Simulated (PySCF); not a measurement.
## Isotropic susceptibility

Computed, not measured: PySCF, GIAO HF/pcSseg-1 magnetisability, rotational g tensor and spin-rotation constants, non-relativistic, gas phase. Geometry: GFN2-xTB.

Each molecule in one low-energy conformer.

**Question.** Give the isotropic susceptibility and related values for:
- CC[C@@H](C)C[C@@H]1CO1
- CC[C@@H](C)C[C@H]1CO1
- CCO/C=C(/C)CC
- CCO/C=C(\C)CC
- CO[C@@H]1C[C@H](C)[C@@H]1C
- CO[C@@H]1C[C@@H](C)[C@H]1C

**Answer.** 
```tsv
molecule	χ, cgs (10⁻⁶ cm³/mol)	magnetisability anisotropy (10⁻³⁰ J/T²)
CC[C@@H](C)C[C@@H]1CO1	-93.7	157
CC[C@@H](C)C[C@H]1CO1	-93.6	141
CCO/C=C(/C)CC	-87.4	133
CCO/C=C(\C)CC	-87.5	139
CO[C@@H]1C[C@H](C)[C@@H]1C	-87.6	182
CO[C@@H]1C[C@@H](C)[C@H]1C	-87.2	176
```

Cost: 6 timed runs behind this (inputs of 22 atoms) took 18 to 34 s of wall time each (median 23 s), on one thread of Arm Neoverse V1 or Arm Neoverse V2. The hosts were shared with other jobs, which can slow a run.
